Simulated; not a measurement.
Reaction (substitution at a C–C bond): `C=CC(=C)[SiH3]` + `CCN` → `C=CNCC` + `C=C[SiH3]`

Gas-phase electronic energies from the program, PBE0-D4/def2-TZVP geometries. CBS: MP2 limit from def2 TZ/QZ plus the TZ coupled-cluster correction, frozen cores. Functionals use def2-TZVPP. B3LYP here is the variant with VWN-RPA as its local correlation; programs differ in this. One conformer a species, not always the lowest.

```csv
level,ΔE (kJ/mol),difference from CCSD(T)/CBS
PBE-D4,17.9,-7.5
r2SCAN-D4,18.1,-7.3
ωB97M-V,17.7,-7.7
r2SCAN,17.6,-7.8
B3LYP,13.9,-11.5
SCS-MP2/def2-TZVPP,24.5,-0.9
CCSD/def2-TZVPP,22.7,-2.7
CCSD(T)/def2-TZVPP,24.7,-0.7
MP2/def2-QZVPP,27.2,1.8
SCS-MP2/def2-QZVPP,24.9,-0.5
CCSD(T)/CBS,25.4,0
```

Largest T1 diagnostic among the species: 0.012.

In def2-TZVPP, CCSD(T) changes the Hartree–Fock value by +10.5 kJ/mol (the triples alone add +2.0 kJ/mol) and MP2 changes it by +12.6 kJ/mol. The D4 term adds +4.4 kJ/mol with B3LYP and +2.2 kJ/mol with PBE0; it sums over pairs of atoms, weighted by their polarisabilities, and B3LYP, whose exchange is more repulsive, gets the larger term.

CCSD(T)/CBS has its own doubt, a few kJ/mol and more with outer-core shells, so smaller differences from it don't rank the levels.

Wall times of runs on species here: PBE0-D4/def2-TZVP vibrational analysis (3 runs), 47 s to 2.7 min each. They ran on 2 to 4 threads of Arm Neoverse V2 (where recorded). Some shared hosts; development build.
